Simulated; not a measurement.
Values are calculated unless marked as measured or tabulated.
All-electron atom: Re3+ in [Xe] 4f14 5d4 (the NIST ground configuration).

Code: a radial shooting solver on a logarithmic mesh with Libxc functionals. Model: scalar-relativistic Kohn-Sham, BLYP, spin-polarised, spherical densities, finite nucleus; open shells are filled with parallel spins first (spin-orbit coupling, left out, can overturn this in heavy ions); Fermi nuclear charge, rms radius 5.3698 fm.

Energy parts (eV):
part                       energy
total                  -454118.87
kinetic                 501661.24
electron-nucleus      -1121798.67
Hartree                 175013.39
exchange-correlation     -8994.84

Orbitals (lengths in bohr, moments of r in powers of bohr; <r^-3> diverges for s and p1/2; r(90%) holds 90 % of the orbital's charge):
1s up: occ. 1; eigenvalue (eV) -71673.55; r(90%) 0.0329
1s down: occ. 1; eigenvalue (eV) -71673.56; r(90%) 0.0329
2s up: occ. 1; eigenvalue (eV) -12452.42; r(90%) 0.118
2s down: occ. 1; eigenvalue (eV) -12452.19; r(90%) 0.118
2p up: occ. 3; eigenvalue (eV) -10874.08; r(90%) 0.111; <r^-3> 20800
2p down: occ. 3; eigenvalue (eV) -10873.89; r(90%) 0.111; <r^-3> 20810
3s up: occ. 1; eigenvalue (eV) -2905.531; r(90%) 0.290
3s down: occ. 1; eigenvalue (eV) -2905.460; r(90%) 0.289
3p up: occ. 3; eigenvalue (eV) -2439.944; r(90%) 0.296; <r^-3> 4664
3p down: occ. 3; eigenvalue (eV) -2439.862; r(90%) 0.296; <r^-3> 4664
3d up: occ. 5; eigenvalue (eV) -1911.264; r(90%) 0.278; <r^-3> 595.5
3d down: occ. 5; eigenvalue (eV) -1911.109; r(90%) 0.278; <r^-3> 595.5
4s up: occ. 1; eigenvalue (eV) -629.5985; r(90%) 0.632
4s down: occ. 1; eigenvalue (eV) -629.3802; r(90%) 0.632
4p up: occ. 3; eigenvalue (eV) -476.8184; r(90%) 0.681; <r^-3> 1092
4p down: occ. 3; eigenvalue (eV) -476.6143; r(90%) 0.681; <r^-3> 1091
4d up: occ. 5; eigenvalue (eV) -284.9520; r(90%) 0.749; <r^-3> 119.7
4d down: occ. 5; eigenvalue (eV) -284.7123; r(90%) 0.748; <r^-3> 119.8
4f up: occ. 7; eigenvalue (eV) -72.0532; r(90%) 0.958; <r^-3> 20.93
4f down: occ. 7; eigenvalue (eV) -71.6078; r(90%) 0.948; <r^-3> 21.06
5s up: occ. 1; eigenvalue (eV) -115.5136; r(90%) 1.48
5s down: occ. 1; eigenvalue (eV) -113.6343; r(90%) 1.48
5p up: occ. 3; eigenvalue (eV) -77.2645; r(90%) 1.74; <r^-3> 164.2
5p down: occ. 3; eigenvalue (eV) -74.8887; r(90%) 1.74; <r^-3> 168.2
5d up: occ. 4; eigenvalue (eV) -34.0156; r(90%) 2.53; <r^-3> 9.940
5d down: occ. 0; eigenvalue (eV) -31.4029; r(90%) 2.61; <r^-3> 9.807

The highest occupied level is 5d up at -34.016 eV. The density falls to 0.001 e/bohr^3 at r = 3.41 bohr. Spin moment in Bohr magnetons: 4. The electron density at the nucleus is 1.65e+06 e/bohr^3 (large components only). Summed over all electrons, <r^2> = 36.52 bohr^2, which gives a Langevin (diamagnetic) susceptibility term of -28.9 x 10^-6 cm^3/mol.

Run on one thread of a shared host, so times are rough (Arm Neoverse N1): 0.38 s of CPU time, 0.38 s wall, 17 iterations on 2213 mesh points.
